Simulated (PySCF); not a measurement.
This PySCF input asks for the NMR shieldings of C4H8GaN3O; the geometry comes from GFN2-xTB.

```python
import basis_set_exchange as bse
import numpy as np
from pyscf import gto, dft
from pyscf.prop import nmr

atoms = """
C    -2.585724    0.545593    0.615515
N    -1.674437    1.273054    0.233482
Ga   -0.362238    0.327416   -0.852439
C    -1.844422   -1.297721   -0.649687
N    -2.702607   -0.866927    0.194260
N     1.305229    1.303942   -0.104275
C     1.621793    0.186195    0.470126
C     2.856894   -0.011326    1.299850
O     0.824155   -0.799469    0.291632
H    -3.397966    0.825196    1.286603
H    -0.072059    0.398676   -2.348763
H    -1.941279   -2.347694   -0.922027
H    -3.457077   -1.415549    0.613826
H     1.924192    2.093686    0.033325
H     3.119976    0.903978    1.824745
H     3.680416   -0.288733    0.642876
H     2.698155   -0.818287    2.010502
"""
names = dict.fromkeys(["C", "N", "Ga", "O", "H"], "pcSseg-1")
basis = {el: gto.basis.parse(bse.get_basis(n, elements=[el], fmt="nwchem")) for el, n in names.items()}
mol = gto.M(atom=atoms, basis=basis, charge=0, verbose=0)
mf = dft.RKS(mol, xc="PBE0")
mf.grids.level = 2
mf.grids.alignment = dft.numint.BLKSIZE   # the property module wants whole blocks of grid points
mf.conv_tol = 1e-9
mf.kernel()

calc = nmr.RKS(mf)   # GIAO
C = mf.mo_coeff
Co = C[:, mf.mo_occ > 0]
resp = mf.gen_response(singlet=True, hermi=2)
def vind(x):   # induced exchange potential for any number of trial vectors
    d = np.einsum("pi,xij,qj->xpq", C, 2 * x.reshape(-1, C.shape[1], Co.shape[1]), Co, optimize=True)
    return np.einsum("xpq,pi,qj->xij", resp(d - d.transpose(0, 2, 1)), C, Co, optimize=True).ravel()
mo1, _ = nmr.rhf.solve_mo1(calc, with_cphf=vind)
sigma = calc.kernel(mo1)
for i, s in enumerate(sigma):   # ppm
    print("%2d %-2s %9.2f" % (i, mol.atom_pure_symbol(i), np.trace(s) / 3))
```

Task: Give the expected output.

Result: 
```
 0 C      49.61
 1 N    -104.32
 2 Ga   1582.97
 3 C     -91.57
 4 N      12.88
 5 N      69.80
 6 C       1.15
 7 C     164.32
 8 O      71.88
 9 H      23.83
10 H      26.89
11 H      19.88
12 H      21.99
13 H      25.37
14 H      29.95
15 H      29.37
16 H      29.82
```

These numbers come from an equivalent density-fitted implementation of the same equations, which agrees with the script to about 0.01 ppm for H and up to a few tenths of a ppm for heavy atoms, so last digits may differ.

Relativistic effects, spin–orbit coupling among them, are left out; they matter for Ga and for the light atoms bonded to it.

Size and cost of the density-fitted run: 217 basis functions, 51 s wall time on 1 thread of an Arm Neoverse V2, shared host; peak memory 0.97 GiB.
